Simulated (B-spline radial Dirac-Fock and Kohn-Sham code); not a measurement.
Total conversion coefficients of Pu against transition energy

These are calculated numbers from a B-spline atomic structure program; the model is a Dirac-Hartree-Slater potential of the neutral atom with a Latter tail (no hole, which puts coefficients of high multipoles low close above an edge), finite nucleus with surface currents. Subshells within 1 keV of threshold and pair formation are left out.

```tsv
energy (keV)	E2	E3	E4	M3	M4	M5
12.7	101000	3.77e+07	1.41e+10	2.86e+08	9.86e+10	2.18e+13
13	90300	3.24e+07	1.16e+10	2.44e+08	8.10e+10	1.73e+13
20	24800	3.44e+06	3.60e+08	3.74e+07	4.07e+09	2.87e+11
29.5	5770	464000	2.10e+07	3.00e+06	1.95e+08	8.87e+09
41.9	1040	59100	1.85e+06	314000	1.35e+07	4.34e+08
48.1	529	26500	730000	132000	4.82e+06	1.36e+08
50	439	21200	563000	103000	3.62e+06	9.86e+07
73.2	70.4	2380	45800	10100	229000	4.38e+06
99.7	16.4	419	6290	1650	26600	384000
100	16.2	412	6170	1630	26100	375000
197	0.924	11.0	95.3	63.9	368	2590
200	0.872	10.2	87.2	59.9	338	2330
395	0.0966	0.484	2.24	4.10	11.7	38.1
415	0.0847	0.402	1.77	3.43	9.45	29.4
434	0.0754	0.342	1.44	2.92	7.80	23.3
443	0.0716	0.318	1.31	2.71	7.15	21.0
488	0.0563	0.227	0.860	1.93	4.78	13.0
500	0.0531	0.210	0.776	1.77	4.33	11.5
597	0.0354	0.120	0.381	0.970	2.14	5.05
611	0.0337	0.112	0.349	0.898	1.96	4.55
618	0.0328	0.109	0.335	0.865	1.88	4.32
759	0.0213	0.0616	0.163	0.445	0.877	1.79
1000	0.0124	0.0313	0.0705	0.192	0.339	0.609
1440	0.00631	0.0140	0.0272	0.0676	0.108	0.170
1940	0.00365	0.00762	0.0135	0.0304	0.0457	0.0670
1970	0.00355	0.00738	0.0131	0.0292	0.0438	0.0640
2000	0.00345	0.00716	0.0126	0.0281	0.0420	0.0612
```

Q: How fast do they fall between 1940 and 2000 keV?

A: As powers of the energy: E2 E^-1.83, E3 E^-2.01, E4 E^-2.24, M3 E^-2.61, M4 E^-2.77, M5 E^-2.97. Within one type (E or M) the higher multipoles fall faster.
